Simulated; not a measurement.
Pd4+, 42 electrons, occupied as [Ar] 3d10 4s2 4p5.5 4d6 5p0.5 (fractional occupations, a model configuration). Calculated with a radial shooting solver on a logarithmic mesh with Libxc functionals: scalar-relativistic Kohn-Sham, LDA (Slater exchange, Perdew-Wang correlation), spin-polarised, spherical densities, point nucleus; open shells are filled with parallel spins first (spin-orbit coupling, left out, can overturn this in heavy ions).

Unscreened Slater integrals over Kohn-Sham orbitals (cm^-1). They are taken over the spin-up orbitals. Empty in this configuration: 5s.

\begin{tabular}{lr}
integral & value \\ \hline
F0(5p,5p) & 79942 \\
F2(5p,5p) & 43565 \\
F0(5p,4d) & 97430 \\
F2(5p,4d) & 32136 \\
G1(5p,4d) & 11863 \\
G3(5p,4d) & 10904 \\
F0(5p,4p) & 100180 \\
F2(5p,4p) & 27120 \\
G0(5p,4p) & 5830.6 \\
G2(5p,4p) & 7610.7 \\
F0(5p,4s) & 101170 \\
G1(5p,4s) & 8108.7 \\
F0(5p,5s) & 84539 \\
G1(5p,5s) & 56624 \\
F0(4d,4d) & 161660 \\
F2(4d,4d) & 82171 \\
F4(4d,4d) & 54362 \\
F0(4d,4p) & 176400 \\
F2(4d,4p) & 88922 \\
G1(4d,4p) & 112490 \\
G3(4d,4p) & 69335 \\
F0(4d,4s) & 181740 \\
G2(4d,4s) & 83949 \\
F0(4d,5s) & 107790 \\
G2(4d,5s) & 17529 \\
F0(4p,4p) & 196250 \\
F2(4p,4p) & 103250 \\
F0(4p,4s) & 203790 \\
G1(4p,4s) & 138620 \\
F0(4p,5s) & 111310 \\
G1(4p,5s) & 9286.8 \\
F0(4s,4s) & 212420 \\
F0(4s,5s) & 112520 \\
G0(4s,5s) & 6309.3 \\
F0(5s,5s) & 90433 \\
\end{tabular}

Derived for the open shells (J is the average intra-shell exchange parameter used in DFT+U). 4p: J = F2/5 = 20650 cm^-1. 4d: Racah B = F2/49 - 5 F4/441 = 1061 cm^-1, C = 35 F4/441 = 4314 cm^-1, C/B = 4.07, F4/F2 = 0.662, J = (F2 + F4)/14 = 9752 cm^-1. 5p: J = F2/5 = 8713 cm^-1.

Time and hardware: the calculation behind this needed 0.28 s of wall time on one thread (processor not recorded).
